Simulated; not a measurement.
Results of a calculation; reference values are marked as such.
The californium ion Cf68+, configuration [Ar] 3d10 4s2 (the NIST ground configuration).

Level of theory: scalar-relativistic Kohn-Sham, PBE, spin-unpolarised, spherical densities, point nucleus (a radial shooting solver on a logarithmic mesh with Libxc functionals).

Energy parts (eV):
part                       energy
total                  -781244.79
kinetic                 971310.38
electron-nucleus      -1857170.16
Hartree                 114214.48
exchange-correlation     -9599.49

Orbitals (lengths in bohr, moments of r in powers of bohr; <r^-3> diverges for s and p1/2; r(max) is where P^2 peaks):
orbital,occ.,eigenvalue (eV),r(max),<r^-3>
1s,2,-140364.2,0.007183,-
2s,2,-30475.29,0.04356,-
2p,6,-25515.01,0.03800,62890
3s,2,-10914.92,0.1228,-
3p,6,-9538.856,0.1268,16420
3d,10,-8523.849,0.1035,1727
4s,2,-5427.524,0.2575,-

The highest occupied level is 4s at -5427.5 eV. For comparison, the ionisation energy in NIST's Atomic Spectra Database is 5430 eV (theoretical). In exact Kohn-Sham theory the highest level is minus the ionisation energy, but local and semilocal functionals leave it too shallow, through self-interaction and a potential that decays too fast; potentials with the right tail come closer. Summed over all electrons, <r^2> = 0.5234 bohr^2, which gives a Langevin (diamagnetic) susceptibility term of -0.415 x 10^-6 cm^3/mol. The density falls to 0.001 e/bohr^3 at r = 0.65 bohr.

Beside tabulated values, note that scalar-relativistic runs lack spin-orbit coupling.

Time and hardware: the run behind this took 0.09 s on one thread (processor not recorded).
